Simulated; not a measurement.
Program: an electronic-structure code.

Input:

```yaml
crystal:
  periodic: [false, false, false]
  atoms:
    - { symbol: B, position_ang: [0.057848, -0.21063, 0.255495] }
    - { symbol: Cl, position_ang: [0.109884, 0.834965, 1.821381] }
    - { symbol: H, position_ang: [1.11561, -0.175172, -0.341601] }
    - { symbol: H, position_ang: [-0.929738, 0.019829, -0.412012] }
    - { symbol: "N", position_ang: [-0.093544, -1.73955, 0.82823] }
    - { symbol: H, position_ang: [-0.037131, -2.3842, 0.032874] }
    - { symbol: Si, position_ang: [1.149484, -2.154869, 2.124791] }
    - { symbol: H, position_ang: [1.366805, -3.621, 1.95688] }
    - { symbol: H, position_ang: [2.393684, -1.413516, 1.841897] }
    - { symbol: H, position_ang: [0.55019, -1.894924, 3.450568] }
    - { symbol: H, position_ang: [-1.04149, -1.841135, 1.2056] }
magnetization:
  spin_polarized: true
  initial_magnetization: 1
basis:
  gaussian: { orbitals: def2-SVP }
hamiltonian:
  xc: b3lyp
  dispersion: d4
neb:
  order_check: false
  images: 7
  f_tol: 0.5
  max_iterations: 8
  final_atoms:
    - { symbol: B, position_ang: [0.28453531, -0.8501716, -0.36449483] }
    - { symbol: Cl, position_ang: [-0.75206147, 0.85385401, 2.76848427] }
    - { symbol: H, position_ang: [1.3404356, -0.27037639, -0.4141555] }
    - { symbol: H, position_ang: [-0.57027807, -0.67470866, -1.19726621] }
    - { symbol: "N", position_ang: [0.04104423, -1.73662111, 0.70585584] }
    - { symbol: H, position_ang: [-0.8453806, -2.2400955, 0.68476837] }
    - { symbol: Si, position_ang: [1.2203448, -2.27690152, 1.92435402] }
    - { symbol: H, position_ang: [1.80934824, -3.58662764, 1.52484371] }
    - { symbol: H, position_ang: [2.27748919, -1.24219581, 2.01600215] }
    - { symbol: H, position_ang: [0.50973204, -2.45123982, 3.21976064] }
    - { symbol: H, position_ang: [-0.67360725, -0.10511796, 1.89595052] }
  initial_path:
    images:
      - { positions_ang: [[0.057848, -0.21063, 0.255495], [0.109884, 0.834965, 1.821381], [1.11561, -0.175172, -0.341601], [-0.929738, 0.019829, -0.412012], [-0.093544, -1.73955, 0.82823], [-0.037131, -2.3842, 0.032874], [1.149484, -2.154869, 2.124791], [1.366805, -3.621, 1.95688], [2.393684, -1.413516, 1.841897], [0.55019, -1.894924, 3.450568], [-1.04149, -1.841135, 1.2056]] }
      - { positions_ang: [[0.03860667, -0.16015663, 0.19091293], [0.0733994, 0.6237958, 1.91781115], [1.09062762, -0.1280331, -0.40367833], [-0.9585023, 0.00728888, -0.4604393], [-0.04743329, -1.7448774, 0.76631096], [-0.12963133, -2.42051221, 0.03640102], [1.12570852, -2.15738352, 2.1112941], [1.34228738, -3.61765572, 2.00173785], [2.38143343, -1.43110876, 1.88554549], [0.49357462, -1.85318271, 3.40215889], [-0.76846873, -1.6983766, 1.31604824]] }
      - { positions_ang: [[0.01936534, -0.10968327, 0.12633086], [0.03691481, 0.41262659, 2.0142413], [1.06564525, -0.08089421, -0.46575566], [-0.98726659, -0.00525125, -0.5088666], [-0.00132258, -1.75020481, 0.70439191], [-0.22213167, -2.45682443, 0.03992805], [1.10193304, -2.15989804, 2.09779719], [1.31776977, -3.61431144, 2.0465957], [2.36918285, -1.44870152, 1.92919399], [0.43695924, -1.81144143, 3.35374978], [-0.49544746, -1.5556182, 1.42649648]] }
      - { positions_ang: [[0.00012401, -0.0592099, 0.06174878], [0.00043021, 0.20145739, 2.11067145], [1.04066287, -0.03375531, -0.52783298], [-1.01603089, -0.01779137, -0.5572939], [0.04478813, -1.75553221, 0.64247287], [-0.314632, -2.49313664, 0.04345507], [1.07815756, -2.16241255, 2.08430029], [1.29325215, -3.61096717, 2.09145356], [2.35693228, -1.46629428, 1.97284248], [0.38034386, -1.76970014, 3.30534068], [-0.22242619, -1.41285981, 1.53694471]] }
      - { positions_ang: [[-0.01911732, -0.00873653, -0.00283329], [-0.03605439, -0.00971182, 2.20710159], [1.01568049, 0.01338358, -0.58991031], [-1.04479518, -0.0303315, -0.6057212], [0.09089884, -1.76085962, 0.58055382], [-0.40713233, -2.52944885, 0.04698209], [1.05438207, -2.16492707, 2.07080339], [1.26873453, -3.60762289, 2.13631141], [2.34468171, -1.48388705, 2.01649097], [0.32372849, -1.72795885, 3.25693157], [0.05059508, -1.27010141, 1.64739295]] }
      - { positions_ang: [[0.05679584, -0.2190953, -0.09324867], [-0.21505616, 0.20617964, 2.34744726], [1.09686927, -0.05755641, -0.54597161], [-0.9261659, -0.19142579, -0.75360746], [0.07843519, -1.75479999, 0.61187933], [-0.5166944, -2.45711051, 0.20642866], [1.09587275, -2.19292068, 2.03419105], [1.40388796, -3.60237408, 1.98344449], [2.32788358, -1.42346424, 2.01636877], [0.37022938, -1.9087791, 3.24763884], [-0.1304555, -0.97885555, 1.70953234]] }
      - { positions_ang: [[0.13270899, -0.42945407, -0.18366406], [-0.39405793, 0.4220711, 2.48779293], [1.17805804, -0.1284964, -0.50203291], [-0.80753663, -0.35252008, -0.90149371], [0.06597153, -1.74874037, 0.64320483], [-0.62625647, -2.38477217, 0.36587523], [1.13736344, -2.22091429, 1.99757871], [1.53904138, -3.59712526, 1.83057756], [2.31108545, -1.36304143, 2.01624656], [0.41673026, -2.08959934, 3.23834611], [-0.31150609, -0.68760968, 1.77167174]] }
      - { positions_ang: [[0.20862215, -0.63981284, -0.27407944], [-0.5730597, 0.63796255, 2.6281386], [1.25924682, -0.19943639, -0.4580942], [-0.68890735, -0.51361437, -1.04937996], [0.05350788, -1.74268074, 0.67453034], [-0.73581853, -2.31243383, 0.5253218], [1.17885412, -2.24890791, 1.96096637], [1.67419481, -3.59187645, 1.67771064], [2.29428732, -1.30261862, 2.01612436], [0.46323115, -2.27041958, 3.22905337], [-0.49255667, -0.39636382, 1.83381113]] }
      - { positions_ang: [[0.28453531, -0.8501716, -0.36449483], [-0.75206147, 0.85385401, 2.76848427], [1.3404356, -0.27037639, -0.4141555], [-0.57027807, -0.67470866, -1.19726621], [0.04104423, -1.73662111, 0.70585584], [-0.8453806, -2.2400955, 0.68476837], [1.2203448, -2.27690152, 1.92435402], [1.80934824, -3.58662764, 1.52484371], [2.27748919, -1.24219581, 2.01600215], [0.50973204, -2.45123982, 3.21976064], [-0.67360725, -0.10511796, 1.89595052]] }
```

Run as:

```bash
$ dft run input.yaml --threads 2 --pin off --max-ram 3072MiB --backend cpu --events-out ev --progress --plain --runs-dir out
```

Q: What does the program answer?

A: The program refused the input.

```
Error: a molecule whose nuclei and cores have a total charge of 50 cannot have a net charge of 0 together with 1 unpaired electrons
```

Time and hardware: the B3LYP-D4/def2-SVP path search behind this (11 atoms in its input) lasted 0.04 s of wall time on 2 threads of Arm Neoverse V2. The host was shared, so the time is rough. The program was a development build.
